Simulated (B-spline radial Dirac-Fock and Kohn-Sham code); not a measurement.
# Ra⁶⁺: non-radiative channels of the L3 vacancy

System: radium as Ra⁶⁺ in the configuration [Xe] 4f14 5d10 6s2 6p2.

The computed values come from a radial finite-basis atomic code: independent-particle rates on relativistic LDA orbitals of the hole state (multipoles up to L = 3, Coulomb Auger matrix elements, transition energies from Dirac-Fock). Kinetic energies are configuration averages from the vacuum level; the two-hole energies are estimated from single-hole states.

| transition | kinetic energy (eV) | width (meV) | share (%) |
| --- | --- | --- | --- |
| L3-M1M3 | 6672.1 | 131 | 3.0 |
| L3-M2M3 | 6999.5 | 226 | 5.2 |
| L3-M1M5 | 7341.2 | 29.8 | 0.7 |
| L3-M2M5 | 7674.4 | 94.6 | 2.2 |
| L3-M3M3 | 7700.8 | 261 | 6.0 |
| L3-M3M4 | 8235.8 | 295 | 6.8 |
| L3-M3M5 | 8384.8 | 386 | 8.9 |
| L3-M4M4 | 8767.1 | 42.3 | 1.0 |
| L3-M4M5 | 8909.5 | 814 | 18.7 |
| L3-M5M5 | 9055.6 | 513 | 11.8 |
| L3-M2N3 | 9945.3 | 37.8 | 0.9 |
| L3-M3N1 | 10310.9 | 34.3 | 0.8 |
| L3-M3N2 | 10461.1 | 53.2 | 1.2 |
| L3-M3N3 | 10645.5 | 106 | 2.4 |
| L3-M3N4 | 10887.1 | 64.5 | 1.5 |
| L3-M3N5 | 10921.7 | 82.6 | 1.9 |
| L3-M4N3 | 11184.7 | 45.3 | 1.0 |
| L3-M5N3 | 11327.8 | 67.4 | 1.5 |
| L3-M4N5 | 11461.5 | 126 | 2.9 |
| L3-M5N4 | 11570.0 | 154 | 3.5 |
| L3-M5N5 | 11605.5 | 182 | 4.2 |
| L3-M5N6 | 11925.5 | 41.5 | 1.0 |
| L3-M5N7 | 11935.5 | 36.0 | 0.8 |
| L3-M5O5 | 12172.0 | 31.5 | 0.7 |

The listed channels hold 88 % of the non-radiative rate. Summed by principal shells, of 4.36 eV in all: LMM 64.8 %, LMN 26.8 %, LMO 4.6 %, LNN 2.6 %, LNO 0.9 %.
